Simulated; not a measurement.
C₂H₁₁AlOSi, SMILES `[CH3][AlH-]([CH3])[OH+][SiH3]`, relaxed with RKS PBE0-D4/def2-TZVP from a PBE-D4/def2-SVP geometry. The force threshold is 0.005 eV/Å; the program also tests the step.

Total charge 0; spin multiplicity 1.

Start:

```xyz
16

C     1.447    1.328    1.221
Al   -0.058    0.640    0.142
C    -0.674    1.587   -1.478
O     0.398   -1.205   -0.403
Si   -0.772   -2.301    0.320
H     2.344    1.542    0.598
H     1.179    2.285    1.719
H     1.759    0.625    2.022
H    -1.228   -0.191    0.975
H     0.161    1.804   -2.181
H    -1.445    1.020   -2.041
H    -1.124    2.571   -1.219
H     1.061   -1.588   -1.008
H    -2.162   -2.116   -0.197
H    -0.644   -2.409    1.804
H    -0.242   -3.592   -0.275
```

```tsv
step	energy (eV)	largest force (eV/Å)	largest move (Å)
1	-18767.4702	0.612	0.000
2	-18767.5327	0.284	0.041
3	-18767.5445	0.139	0.029
4	-18767.5463	0.096	0.036
5	-18767.5484	0.068	0.046
6	-18767.5494	0.075	0.038
7	-18767.5499	0.035	0.048
8	-18767.5501	0.013	0.018
9	-18767.5502	0.004	0.007
10	-18767.5502	0.006	0.006
11	-18767.5502	0.006	0.009
12	-18767.5502	0.005	0.006
```

End:

```xyz
16

C     1.426    1.298    1.203
Al   -0.130    0.662    0.187
C    -0.661    1.581   -1.466
O     0.325   -1.173   -0.369
Si   -0.721   -2.348    0.290
H     2.307    1.430    0.566
H     1.227    2.272    1.662
H     1.704    0.616    2.013
H    -1.319   -0.061    1.039
H     0.183    1.717   -2.152
H    -1.446    1.047   -2.011
H    -1.050    2.584   -1.254
H     1.013   -1.462   -0.973
H    -2.102   -2.162   -0.189
H    -0.593   -2.405    1.757
H    -0.162   -3.597   -0.302
```

Run time 59 s (4 threads of an Arm Neoverse V2 on a shared host); peak host memory 0.72 GiB.
